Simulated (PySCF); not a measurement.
## Radial density of At⁺ (astatine, charge +1)

UHF, [Xe] 4f14 5d10 6s1 6p4 7s1, high-spin 5P determinant (an excited configuration). Computed with PySCF 2.14 in aug-cc-pVTZ-PP with one added diffuse shell each of d, f type with ECP60MDF (6s5p5d3f, 67 functions), with a scalar-relativistic core potential. This is the valence pseudo-density: the core potential removes the inner electrons and smooths the orbitals near the nucleus.

| r (bohr) | 4πr²ρ (e/bohr) | 4πr²(ρα − ρβ) |
| --- | --- | --- |
| 0.00549 | 1.215e-05 | 0.0000 |
| 0.00924 | 3.106e-05 | 0.0000 |
| 0.0155 | 6.821e-05 | 0.0000 |
| 0.0261 | 0.0001165 | 0.0000 |
| 0.0439 | 0.0001752 | 0.0000 |
| 0.0739 | 0.0003489 | 0.0000 |
| 0.124 | 0.002276 | 0.0001 |
| 0.209 | 0.02878 | 0.0010 |
| 0.352 | 0.7414 | 0.0348 |
| 0.592 | 13.14 | 0.4350 |
| 0.995 | 21.35 | -0.0821 |
| 1.67 | 5.887 | 1.8287 |
| 2.82 | 1.760 | 0.9653 |
| 4.74 | 0.3633 | 0.3054 |
| 7.97 | 0.03343 | 0.0333 |
| 13.4 | 1.486e-05 | 0.0000 |

Energies and moments cover only the electrons outside the core potential. Spin-orbit coupling is strong in this species (close to jj coupling), so the high-spin LS determinant is a model state, not a physical level. The outer electron is Rydberg-like, and this basis confines it to a smaller radius and binds it less than a complete one would.

Q: Where is the radial spin density 4πr²(ρα − ρβ) most negative, and why is it negative at all?

A: Around r = 0.995 bohr, down to -0.0821 e/bohr: exchange with the open shell polarises the paired shells in an unrestricted calculation.
